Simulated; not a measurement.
Problem. Mc, 115 electrons, occupied as [Rn] 5f14 6d10 7s2 7p3 (a chosen configuration; the ground configuration is not known). Method: non-relativistic Kohn-Sham, PBE, spin-polarised, spherical densities, point nucleus; open shells are filled with parallel spins first (spin-orbit coupling, left out, can overturn this in heavy ions); relativity is left out, which matters for an element this heavy; computed with a radial shooting solver on a logarithmic mesh with Libxc functionals. Some entries of the table are withheld. Estimate them.

orbital  occ.  eigenvalue (eV)  <r> (bohr)
1s up       1        -159668.8     0.01313
1s down     1        -159668.8     0.01313
2s up       1        -28992.52     0.05451
2s down     1        -28992.52     0.05451
2p up       3        -28253.06     0.04585
2p down     3        -28253.05     0.04585
3s up       1        -7892.757      0.1335
3s down     1        -7892.748      0.1335
3p up       3        -7512.942      0.1259
3p down     3        -7512.929      0.1259
3d up       5        -6802.619      0.1082
3d down     5        -6802.607      0.1082
4s up       1        -2270.235      0.2743
4s down     1        -2270.219      0.2743
4p up       3        -2081.445      0.2709
4p down     3        -2081.428      0.2709
4d up       5        -1726.092      0.2616
4d down     5        -1726.075      0.2616
4f up       7        -1224.490      0.2398
4f down     7        -1224.474      0.2398
5s up       1        -578.5671      0.5316
5s down     1        -578.5365      0.5316
5p up       3        -494.5141      0.5426
5p down     3        -494.4817      0.5426
5d up       5        -340.9435      0.5680
5d down     5        -340.9067      0.5680
5f up       7        -141.7263      0.6307
5f down     7        -141.6777      0.6306
6s up       1        -104.8824       1.087
6s down     1        -104.7906       1.086
6p up       3         -75.5718       1.165
6p down     3         -75.4716       1.164
6d up       5              (1)       1.425
6d down     5              (2)       1.415
7s up       1         -10.6911       2.737
7s down     1          -9.1815       2.714
7p up       3          -5.0902       3.343
7p down     0          -3.4933       3.413

Solution. 
(1) 6d up eigenvalue (eV): -28.1889
(2) 6d down eigenvalue (eV): -27.9504

Time and hardware: the calculation behind this took 0.56 s (wall time) on one thread (processor not recorded).
